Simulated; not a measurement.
Calculated with an electronic-structure code (gas phase, PBE0-D4/def2-TZVP geometries, no zero-point term in ΔE). CBS: MP2 limit from def2 TZ/QZ plus the TZ coupled-cluster correction, frozen cores. Functionals use def2-TZVPP. Each species was taken in one conformer, which may not be the lowest.

Reaction (redistribution): `[CH3][AlH][O][SiH2]O` + `CO[SiH](O)Cl` → `[CH3][AlH][Cl]` + `CO[SiH](O)O[SiH2]O`

`[CH3][AlH][O][SiH2]O`:

```xyz
12

C    -1.422   -1.632    1.475
Al   -0.289   -1.234   -0.049
O     0.151    0.364   -0.371
Si    0.785    1.815   -0.696
O     2.300    1.718   -1.324
H    -1.493   -0.794    2.171
H    -2.439   -1.874    1.144
H    -1.059   -2.507    2.024
H     0.245   -2.330   -1.060
H     0.951    2.593    0.553
H    -0.122    2.504   -1.652
H     2.392    1.377   -2.214
```

`CO[SiH](O)Cl`:

Cartesian coordinates in Å:
```
C -0.381 -0.487 1.522
O -0.626 0.184 0.304
Si 0.229 0.039 -1.067
O -0.274 1.155 -2.129
Cl 2.221 0.285 -0.608
H 0.636 -0.298 1.879
H -1.091 -0.112 2.260
H -0.525 -1.567 1.416
H 0.080 -1.274 -1.714
H -0.268 2.076 -1.864
```

`[CH3][AlH][Cl]`:

Z-matrix (Å, degrees):
```
C
Al 1 1.938
H 1 1.091 2 112.6
H 1 1.095 2 110.5 3 121.1
H 1 1.095 2 110.6 3 -121.2
Cl 2 2.105 1 119.4 3 0.3
H 2 1.579 1 124.6 3 -179.6
```

`CO[SiH](O)O[SiH2]O`:

Z-matrix (Å, degrees):
```
C
O 1 1.415
H 1 1.095 2 111.1
H 1 1.093 2 111.0 3 -121.5
H 1 1.091 2 108.2 3 119.0
Si 2 1.638 1 123.7 3 63.7
O 6 1.618 2 106.1 1 172.6
O 6 1.633 2 106.4 1 51.7
H 6 1.478 2 112.0 1 -68.5
Si 7 1.647 6 136.4 2 -7.8
H 8 0.958 6 118.8 2 -169.4
O 10 1.634 7 110.1 6 30.8
H 10 1.485 7 107.5 6 -91.3
H 10 1.478 7 108.8 6 148.7
H 12 0.964 10 114.1 7 -34.3
```

Task: Is it downhill or uphill in electronic energy at CCSD(T)/CBS, and by how much? (Best estimate.)

Result: Computed: Downhill: ΔE = -8.3 kcal/mol.

Task: What do these levels give: PBE0-D4, r2SCAN, MP2/def2-TZVPP, SCS-MP2/def2-TZVPP, SCS-MP2/def2-QZVPP, CCSD/CBS(def2)? (Estimate.)

Result: The calculation gave: PBE0-D4 -7.9, r2SCAN -7.7, MP2/def2-TZVPP -7.7, SCS-MP2/def2-TZVPP -7.6, SCS-MP2/def2-QZVPP -7.6, CCSD/CBS(def2) -8.4 kcal/mol.

Largest T1 diagnostic among the species: 0.012.

The D4 term adds −1.0 kcal/mol with B3LYP and −0.6 kcal/mol with PBE0; it sums over pairs of atoms, weighted by their polarisabilities, and B3LYP, whose exchange is more repulsive, gets the larger term. From PBE to PBE0 (25 % exact exchange), in def2-TZVPP and without D4, ΔE moves by −1.1 kcal/mol.

B3LYP here is the variant with VWN-RPA as its local correlation; programs differ in this.

Wall times of runs on species here (7 to 15 atoms): PBE0-D4/def2-TZVPP single point (4 runs), 2.1 to 4.4 s each on 2 to 4 threads, plus one NVIDIA H100 GPU for one of the runs; MP2/def2-QZVPP single point (4 runs), 3.5 to 22 s each on 2 to 4 threads, plus one NVIDIA H100 GPU for 2 of the runs; CCSD(T)/def2-TZVPP single point (4 runs), 3.9 s to 2.8 min each on 2 to 4 threads, plus one NVIDIA H100 GPU for 2 of the runs; PBE0-D4/def2-TZVP relaxation (4 runs), 8 s to 2.5 min each on 2 to 4 threads, plus one NVIDIA H100 GPU for 2 of the runs; PBE0-D4/def2-TZVP vibrational analysis (2 runs), 58 s to 2.3 min each on 2 to 4 threads. They ran on AMD EPYC 7R13 or Arm Neoverse V2 (where recorded). Some hosts and some GPUs were shared, so the times are rough. The program was a development build.
